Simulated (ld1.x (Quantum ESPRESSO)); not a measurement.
## At (Z = 85): RRKJ pseudisation with LDA (PZ), fully relativistic reference atom.

ld1.x (Quantum ESPRESSO) 7.5 was run on this input:

```
&input
   title='At', zed=85., rel=2, dft='PZ', iswitch=3,
   config='[Xe] 4f14 5d10 6s1.75 6p5.25', rel_dist='average',
   nld=3, rlderiv=2.05, eminld=-3.0, emaxld=5.0, deld=0.02
 /
 &inputp
   pseudotype=2, tm=.false., lloc=-1, rcloc=0.60,
   nlcc=.false.,
   file_pseudopw='At.UPF', file_wfcaegen='ae.wfc', file_wfcncgen='nc.wfc', file_beta='beta', file_chi='chi'
 /
2
6S  1  0   1.75   0.00  0.70  0.70  0.0
6P  2  1   5.25   0.00  1.90  1.90  0.0
 &test
   configts(1)='6s1.75 6p5.25'
 /
```

Command:

```bash
ld1.x < At.in > At.out
```

The program printed (shortened: banner, matrices, multipoles, cross overlaps and the repeated all-electron block are left out):

```
[... start of the log left out ...]
     s(5D/5D) =  1.000000  <r> =   1.1026  <r2> =    1.3961  r(max) =   0.9463
     s(5D/5D) =  1.000000  <r> =   1.1402  <r2> =    1.4944  r(max) =   0.9825
     s(6S/6S) =  1.000000  <r> =   1.9477  <r2> =    4.2784  r(max) =   1.7029
     s(6P/6P) =  1.000000  <r> =   2.3569  <r2> =    6.3655  r(max) =   1.9785
     s(6P/6P) =  1.000000  <r> =   2.7373  <r2> =    8.6289  r(max) =   2.2420

     ------------------------ End of All-electron run ------------------------

     --------------------- Generating NC pseudopotential ---------------------

      Generating local potential from pseudized AE potential:
      Matching radius rcloc =   0.6000

      Local pseudo, rcloc= 0.596 Estimated cut-off energy=    68.70 Ry

     Fully relativistic calculation: |psi|^2

     Wfc 6S LC norm =  0.99984753 SC norm =  0.00014772 missing  0.00000475

     Wfc 6P LC norm =  0.99989793 SC norm =  0.00010162 missing  0.00000046

     Wfc 6P LC norm =  0.99992553 SC norm =  0.00006623 missing  0.00000824

      Wfc   6S  rcut= 0.692  Estimated cut-off energy=      268.60 Ry
      This function has    0 nodes for 0 < r <    0.692

      Wfc   6P  rcut= 1.882  Estimated cut-off energy=       48.76 Ry
     l=   1 Node at 0.46410185
      This function has    1 nodes for 0 < r <    1.882

 %%%%%%%%%%%%%%%%%%%%%%%%%%%%%%%%%%%%%%%%%%%%%%%%%%%%%%%%%%%%%%%%%%%%%%%%%%%%%%
     Error in routine compute_phi (1):
     phi has nodes before r_c
 %%%%%%%%%%%%%%%%%%%%%%%%%%%%%%%%%%%%%%%%%%%%%%%%%%%%%%%%%%%%%%%%%%%%%%%%%%%%%%

     stopping ...
```

The run stopped because the RRKJ expansion in Bessel functions gave a pseudo-wave with a node inside its radius.

The run took about 0.19 s on one core of a shared server CPU.
